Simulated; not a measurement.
`CC[SiH2][SiH3]` + H–F → `CC[SiH2]F` + SiH₄ at 600 K and 1 bar (cleavage of the Si–Si bond).

Isolated molecules relaxed with PBE0-D4/def2-TZVP; ΔE leaves out vibrations. CCSD(T)/CBS is the MP2 limit (def2-TZVPP, def2-QZVPP) plus CCSD(T) − MP2 in def2-TZVPP, frozen cores. This one scheme is used for every species. Each species was taken in one conformer, which may not be the lowest.

```tsv
species	CCSD(T)/CBS energy (Eh)	H − E (kJ/mol)	S (J/(mol·K))
`CC[SiH2][SiH3]`	-660.27614	353.6	473.2
H–F	-100.39570	42.3	194.0
`CC[SiH2]F`	-469.26003	279.5	403.5
SiH₄	-291.46306	108.7	242.3
```

H − E and S are ideal-gas, rigid-rotor, harmonic terms from PBE0-D4/def2-TZVP, for one conformer and one mirror image of each species. 1 Eh = 2625.50 kJ/mol, R = 8.31446 J/(mol·K).

Question: By hand: ΔE, ΔH, ΔS and ΔG.

Answer: ΔE = (-469.26003) + (-291.46306) − (-660.27614) − (-100.39570) = -0.05125 Eh = -134.6 kJ/mol. Δ(H − E) = 279.5 + 108.7 − 353.6 − 42.3 = -7.7, so ΔH = -142.3 kJ/mol. ΔS = 403.5 + 242.3 − 473.2 − 194.0 = -21.4 J/(mol·K). ΔG = -142.3 − 600 × (-21.4)/1000 = -129.5 kJ/mol.

Question: By hand: the equilibrium constant, and the temperature at which ΔG would vanish if ΔH and ΔS stayed fixed.

Answer: log₁₀ K = −ΔG/(RT ln 10) = 11.3. ΔG = 0 at ΔH/ΔS = 6650 K, far beyond where these terms or the molecules hold.

ΔH outweighs TΔS. A doubt of 5 kJ/mol in ΔE shifts log₁₀ K by 0.4 here. Other conformers and mirror images would add mixing entropy, several J/(mol·K) or more a flexible species. Modes under 60 cm⁻¹, often nearly free rotors, make the harmonic entropy too high. These are equilibria of isolated gas molecules and say nothing of rates. Largest T1 diagnostic: 0.011 (customary marks: 0.02 for closed shells, 0.045 for open ones).

Wall times of runs on species here (2 to 14 atoms): PBE0-D4/def2-TZVPP single point (4 runs), 0.15 to 3.5 s each on 2 to 4 threads; PBE0-D4/def2-TZVP vibrational analysis (4 runs), 1.2 s to 3.1 min each on 2 to 4 threads, plus one NVIDIA H100 GPU for one of the runs. They ran on AMD EPYC 7R13 or Arm Neoverse V1 (where recorded). Some hosts and some GPUs were shared with other jobs. The program was a development build.
